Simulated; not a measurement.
Bk2+, 95 electrons, occupied as [Rn] 5f9. All-electron calculation, Dirac Kohn-Sham, LDA (Slater exchange, Perdew-Wang correlation), spin-unpolarised, spherical densities, point nucleus; open shells fill j = l - 1/2 first. Program: a radial shooting solver on a logarithmic mesh with Libxc functionals.

X-ray form factor f0, the Fourier transform of the density (f0(0) = 95):

| sin(theta)/lambda (1/angstrom) | f0 (electrons) |
|---|---|
| 0.05 | 94.008 |
| 0.1 | 91.239 |
| 0.15 | 87.211 |
| 0.2 | 82.534 |
| 0.25 | 77.721 |
| 0.3 | 73.106 |
| 0.4 | 65.004 |
| 0.5 | 58.410 |
| 0.6 | 52.961 |
| 0.8 | 44.369 |
| 1 | 37.890 |
| 1.25 | 31.649 |
| 1.5 | 26.636 |
| 2 | 19.334 |

The calculation behind this took 0.27 s on one thread (processor not recorded).
